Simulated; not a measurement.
Results of a calculation; reference values are marked as such.
Rn2+, 84 electrons, occupied as [Hg] 6p4. Code: a radial shooting solver on a logarithmic mesh with Libxc functionals. Model: scalar-relativistic Kohn-Sham, PBE, spin-polarised, spherical densities, point nucleus; open shells are filled with parallel spins first (spin-orbit coupling, left out, can overturn this in heavy ions).

Unscreened Slater integrals over Kohn-Sham orbitals (cm^-1). They are taken over the spin-up orbitals.

integral    value
F0(6p,6p)   88266
F2(6p,6p)   48478
F0(6p,6s)   96559
G1(6p,6s)   60486
F0(6p,5d)  107830
F2(6p,5d)   35192
G1(6p,5d)   11962
G3(6p,5d)   10784
F0(6s,6s)  109060
F0(6s,5d)  128640
G2(6s,5d)   24539
F0(5d,5d)  183910
F2(5d,5d)   97098
F4(5d,5d)   65513

Derived for the open shells (J is the average intra-shell exchange parameter used in DFT+U). 6p: J = F2/5 = 9696 cm^-1.

Cost: the calculation behind this needed 0.28 s on one thread (processor not recorded).
